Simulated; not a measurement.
`FC(Cl)=[Se]` + H₂O → `OC(F)=[Se]` + HCl at 500 K and 1 bar (formal hydrolysis of a C–Cl bond).

Program: an electronic-structure code. Geometries: PBE0-D4/def2-TZVP. ΔE: electronic, gas phase. CBS: MP2 limit from def2 TZ/QZ plus the TZ coupled-cluster correction, frozen cores. This one scheme is used for every species. For Se outer-core shells are correlated without core-valence functions, which leaves a few kJ/mol of doubt a bond. Scalar relativity is left out up to krypton. One conformer a species, not always the lowest.

| species | CCSD(T)/CBS energy (Eh) | H − E (kJ/mol) | S (J/(mol·K)) |
| --- | --- | --- | --- |
| `FC(Cl)=[Se]` | -2998.28219 | 50.0 | 333.6 |
| H₂O | -76.37941 | 73.2 | 206.3 |
| `OC(F)=[Se]` | -2614.29916 | 89.0 | 325.1 |
| HCl | -460.38127 | 32.5 | 201.9 |

H − E and S are ideal-gas, rigid-rotor, harmonic terms from PBE0-D4/def2-TZVP, for one conformer and one mirror image of each species. 1 Eh = 2625.50 kJ/mol, R = 8.31446 J/(mol·K).

**Question.** By hand: ΔE, ΔH, ΔS and ΔG.

**Answer.** ΔE = (-2614.29916) + (-460.38127) − (-2998.28219) − (-76.37941) = -0.01883 Eh = -49.4 kJ/mol. Δ(H − E) = 89.0 + 32.5 − 50.0 − 73.2 = -1.7, so ΔH = -51.1 kJ/mol. ΔS = 325.1 + 201.9 − 333.6 − 206.3 = -12.9 J/(mol·K). ΔG = -51.1 − 500 × (-12.9)/1000 = -44.6 kJ/mol.

**Question.** By hand: the equilibrium constant, and the temperature at which ΔG would vanish if ΔH and ΔS stayed fixed.

**Answer.** log₁₀ K = −ΔG/(RT ln 10) = 4.7. ΔG = 0 at ΔH/ΔS = 3961 K, far beyond where these terms or the molecules hold.

The number of gas molecules stays the same, so ΔS is small and ΔH decides. A doubt of 5 kJ/mol in ΔE shifts log₁₀ K by 0.5 here. Other conformers and mirror images would add mixing entropy, several J/(mol·K) or more a flexible species. These are equilibria of isolated gas molecules and say nothing of rates. Largest T1 diagnostic: 0.016 (customary marks: 0.02 for closed shells, 0.045 for open ones).

Wall-clock times of runs on species here (2 to 5 atoms): PBE0-D4/def2-TZVP relaxation (4 runs), 0.65 to 24 s each; PBE0-D4/def2-TZVP vibrational analysis (4 runs), 0.8 to 70 s each. They ran on 2 threads of Arm Neoverse V1 or Intel Xeon Platinum 8559C (where recorded). Some hosts were shared, so the times are rough. The program was a development build.
